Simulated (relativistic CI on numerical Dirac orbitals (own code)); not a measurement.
# Bh57+: q coefficients and field-shift factors

Computed by Dirac-Coulomb-Breit CI, separate exchange-only KLI orbitals for each configuration, derivatives by finite differences, unscaled Slater integrals, QED left out (own radial code, finite nucleus).

CI space (outside the closed core [Ar] 3d10 4p6 4d10): 4s2 4f4, 4s2 4f3 5s, 4s2 4f3 5p, 4s2 4f2 5s2, 4s 4f5, 4f4 5s2. Levels of other configurations are missing.

With x = (α/α₀)² − 1 an excitation energy changes as ω = ω₀ + qx; K = 2q/ω₀ is the relative enhancement. Terms are leading LS components, so labels can repeat. The field-shift factor is F = δν/δ⟨r²⟩ for the transition from the lowest level.

Lowest level 4s2 4f4 3H_4.

```tsv
Level	ω₀ (cm⁻¹)	q (cm⁻¹)	F (GHz/fm²)
4s2 4f4 3F_2	60179	-3505	2.12
4s2 4f4 3P_0	190487	5548	11
4s2 4f4 5I_5	234108	254000	66.6
4s2 4f4 5I_4	267952	246600	66.6
4s2 4f4 5F_1	283351	252700	68.5
4s2 4f4 3K_6	286693	255700	70.1
4s2 4f4 3L_7	294037	246200	68.7
4s2 4f4 3M_8	298373	239900	67.8
4s2 4f4 3G_3	299088	249600	68.9
4s2 4f4 5G_2	304232	250400	69.3
4s2 4f4 5G_3	312658	252400	70
4s2 4f4 3P_2	327195	256600	71.8
4s2 4f4 3I_5	348430	252200	72.3
4s2 4f4 3F_4	384447	251900	73.9
4s2 4f4 5D_1	413938	259600	76.8
4s2 4f4 3G_4	440243	276800	82.3
4s2 4f4 3H_6	441379	256700	78.6
4s2 4f4 3G_5	473361	285200	86
4s2 4f4 3F_3	475712	275800	83.8
4s2 4f4 5D_2	477162	281700	85.2
4s2 4f4 5I_6	500145	498200	133
4s2 4f4 5I_7	529387	504500	136
4s2 4f4 3M_8	541590	499300	136
```

At this charge energies of transitions that change n are usually good to better than 1 %, and those within a shell (Δn = 0) to a few per cent.

Task: Which transition from the lowest level has the largest |K|?

Result: 4s2 4f4 5I_5 at 234108 cm⁻¹, K = 2.17.
